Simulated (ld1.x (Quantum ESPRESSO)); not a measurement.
Configuration tests for iridium (TM)

ld1.x (Quantum ESPRESSO) 7.5 input, shortened:

```
&input
   title='Ir', zed=77., rel=1, dft='PBESOL', iswitch=3,
   config='[Xe] 4f14 5d7 6s2 6p0'
 /
 &inputp
   pseudotype=2, tm=.true., lloc=2,
   nlcc=.false.
 /
4
5S  1  0   2.00   0.00  1.60  1.60  0.0
5P  2  1   6.00   0.00  1.10  1.10  0.0
4F  4  3  14.00   0.00  0.60  0.60  0.0
5D  3  2   7.00   0.00  1.55  1.55  0.0
 &test
   configts(1)='4f14 5s2 5p6 5d7 6s2 6p0'
 /
```

Occupied shells without a wave of their own: 6s. They enter only through the test configuration that unscreens the potential.

Energies are relative to the spin-unpolarised reference configuration 4f14 5s2 5p6 5d7 6s2 6p0; without spin polarisation the order of configurations can differ from experiment. Not all tests gave a result: 2 of 7 tests not solved or not reliable. Left out of the table: 4f14 5s2 5p6 5d7 6s1 6p1 (an occupied level unbound or not found, printed error -1.8 eV); 4f14 5s2 5p6 5d7 6s0 6p1 (an occupied level unbound or not found, printed error -1.4 eV).

```json
{"valence configuration": "4f14 5s2 5p6 5d7 6s1 6p0", "charge": "+1", "ΔE all-electron (eV)": "9.928", "error AE − PS (meV)": "+645"}
{"valence configuration": "4f14 5s2 5p6 5d7 6s0 6p0", "charge": "+2", "ΔE all-electron (eV)": "27.424", "error AE − PS (meV)": "+1545"}
{"valence configuration": "4f14 5s2 5p6 5d6 6s0 6p0", "charge": "+3", "ΔE all-electron (eV)": "57.997", "error AE − PS (meV)": "+2041"}
{"valence configuration": "4f14 5s1 5p6 5d7 6s2 6p0", "charge": "+1", "ΔE all-electron (eV)": "104.893", "error AE − PS (meV)": "-384"}
{"valence configuration": "4f14 5s2 5p6 5d7.5 6s1.5 6p0", "charge": "0", "ΔE all-electron (eV)": "-0.278", "error AE − PS (meV)": "+243"}
```

ld1.x printed “convergence not achieved” for 4 of the counted tests; their residual had stalled under 1e-8, short of the target of 1e-14. The 6s level has no wave, so the channel is fitted at the deeper level alone: the likely source of the large errors.

A Bessel basis up to 400 Ry misses an occupied level by 2.27 Ry, so cutoffs were not judged. Note: ghost state, extra bound levels that the all-electron valence spectrum of the same l lacks: p at -240.4 eV (other channels not judged). The potential misses its own reference levels by up to 0.5 eV.

Cost: the run behind this took 5.6 s of wall time on one thread (processor not recorded).
